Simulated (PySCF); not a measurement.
Geometry:
```tsv
atom	x (Å)	y (Å)	z (Å)
Cu1	0.007	-0.011	0.761
C2	-0.001	-0.021	2.568
O3	-0.005	-0.035	3.697
N4	0.017	-0.008	-1.040
C5	0.020	-0.010	-2.231
S6	0.025	-0.012	-3.823
```

Geometry: PBE0-D3(BJ)/def2-SVP; GIAO shifts from PySCF, gas phase, non-relativistic, averaged over equivalent atoms.

At PBE0/pcSseg-1 (pcSseg-2 on Cu) (165 basis functions, 62 s wall time (54 s CPU) on 1 thread of an AMD EPYC, shared host):
```tsv
atoms	δ (ppm)
C2	176.6
C5	150.5
O3	381.7
N4	150.9
S6	-262.0
```

Chemical shifts δ = σref − σ; ¹³C (σref 184.41) vs TMS; H2O for ¹⁷O (σref 334.56); ¹⁵N (σref 265.67) against NH3; ³³S (σref 495.66) vs CS2, all at this level.

**Question.** Estimate the result of repeating the calculation with B3LYP/pcSseg-1 (pcSseg-2 on Cu).

**Answer.** 
```csv
atoms,δ at B3LYP/pcSseg-1 (pcSseg-2 on Cu),change
C2,174.8,-1.8
C5,150.1,-0.4
O3,380.7,-1.0
N4,154.2,+3.3
S6,-260.9,+1.1
```

δ = σ(ref) − σ, references computed at the same level: TMS for ¹³C (σ = 179.24 ppm); ¹⁷O (σ = 334.04 ppm) against H2O; ¹⁵N (σ = 263.54 ppm) vs NH3; CS2 for ³³S (σ = 485.41 ppm).

The largest change is at N4 (nitrogen bonded to C, Cu). Cost: 165 basis functions, 39 s wall time (34 s CPU) on 1 thread of an AMD EPYC, shared host.

Unscaled 17O shifts of doubly bonded oxygen tend to come out too high, by tens of ppm or more. Experimental scales use liquid or dissolved standards, which lie at an offset from isolated NH3 (liquid NH3: subtract about 20 ppm) and H2O (liquid H2O: subtract about 36 ppm). Unscaled 15N shifts of sp2 nitrogen come out 20 to 40 ppm too high even then.
